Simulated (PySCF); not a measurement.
Which basis set comes closest?

Molecule: butyl vinyl ether (C(=C)OCCCC, C₆H₁₂O).

Molfile (atoms numbered from 1):
```
C6H12O
     RDKit          3D

 19 18  0  0  0  0  0  0  0  0999 V2000
    4.3580    0.3371   -0.2405 C   0  0  0  0  0  0  0  0  0  0  0  0
    3.7138   -0.6109    0.4507 C   0  0  0  0  0  0  0  0  0  0  0  0
    2.3938   -0.7469    0.6405 O   0  0  0  0  0  0  0  0  0  0  0  0
    1.5445    0.2118    0.0566 C   0  0  0  0  0  0  0  0  0  0  0  0
    0.1145   -0.1275    0.4090 C   0  0  0  0  0  0  0  0  0  0  0  0
   -0.8886    0.8523   -0.1824 C   0  0  0  0  0  0  0  0  0  0  0  0
   -2.3290    0.5167    0.1690 C   0  0  0  0  0  0  0  0  0  0  0  0
    3.8525    1.1531   -0.7587 H   0  0  0  0  0  0  0  0  0  0  0  0
    5.4462    0.2991   -0.2942 H   0  0  0  0  0  0  0  0  0  0  0  0
    4.2548   -1.4159    0.9581 H   0  0  0  0  0  0  0  0  0  0  0  0
    1.6880    0.2205   -1.0414 H   0  0  0  0  0  0  0  0  0  0  0  0
    1.8104    1.2219    0.4243 H   0  0  0  0  0  0  0  0  0  0  0  0
   -0.1015   -1.1510    0.0584 H   0  0  0  0  0  0  0  0  0  0  0  0
    0.0192   -0.1522    1.5079 H   0  0  0  0  0  0  0  0  0  0  0  0
   -0.6519    1.8734    0.1657 H   0  0  0  0  0  0  0  0  0  0  0  0
   -0.7721    0.8768   -1.2805 H   0  0  0  0  0  0  0  0  0  0  0  0
   -3.0324    1.2387   -0.2724 H   0  0  0  0  0  0  0  0  0  0  0  0
   -2.6060   -0.4850   -0.1966 H   0  0  0  0  0  0  0  0  0  0  0  0
   -2.4855    0.5227    1.2595 H   0  0  0  0  0  0  0  0  0  0  0  0
  1  2  2  0
  2  3  1  0
  3  4  1  0
  4  5  1  0
  5  6  1  0
  6  7  1  0
  1  8  1  0
  1  9  1  0
  2 10  1  0
  4 11  1  0
  4 12  1  0
  5 13  1  0
  5 14  1  0
  6 15  1  0
  6 16  1  0
  7 17  1  0
  7 18  1  0
  7 19  1  0
M  END
```

Geometry PBE0-D3(BJ)/def2-SVP throughout; GIAO in PySCF, gas phase, one conformer, non-relativistic; equivalent atoms averaged; functional PBE0.

Reference values (measured; solution, not stated per compound (mostly CDCl3 or CCl4); Pretsch, Buehlmann, Badertscher, Structure Determination of Organic Compounds, 4th ed. (2009)): δ(H11/H12) = 3.68 ppm, δ(H13/H14) = 1.61 ppm, δ(H15/H16) = 1.39 ppm, δ(H17/H18/H19) = 0.94 ppm. Computed shifts are taken against TMS, calculated as an isolated molecule at each level.

How do the basis sets STO-3G, pcSseg-0, 6-31G, 6-31G*, cc-pVDZ, def2-SVP, pcSseg-1, 6-311+G(2d,p), aug-cc-pVDZ, def2-TZVP perform against the reference? Times are CPU seconds on shared hosts with different chips, so compare them loosely.

Answers


```tsv
basis set	functions	H11/H12	H13/H14	H15/H16	H17/H18/H19	mean abs. error H	core-s
STO-3G	47	2.23	1.28	0.76	0.81	0.64	4.1
pcSseg-0	87	3.61	1.84	1.15	1.23	0.21	10
6-31G	87	3.67	2.02	1.41	1.20	0.18	8.5
6-31G*	122	3.47	1.76	1.34	1.06	0.13	12
cc-pVDZ	158	3.27	1.54	1.16	0.98	0.19	20
def2-SVP	158	3.21	1.51	1.08	0.93	0.22	21
pcSseg-1	179	3.29	1.57	1.12	1.08	0.21	27
6-311+G(2d,p)	261	3.42	1.61	1.25	1.00	0.12	36
aug-cc-pVDZ	269	3.49	1.68	1.32	1.09	0.12	49
def2-TZVP	289	3.40	1.63	1.28	1.01	0.12	69
```

For ¹H the closest is 6-311+G(2d,p) (0.12 ppm, with aug-cc-pVDZ, def2-TZVP, 6-31G* practically level) and the furthest STO-3G (0.64 ppm). Where a smaller basis beats a larger one, errors probably cancel. One molecule is a small sample, and vibrational and solvent effects are absent from the calculation.

A small basis that lands close on one nucleus may do so by chance; judge by the trend and by all nuclei.
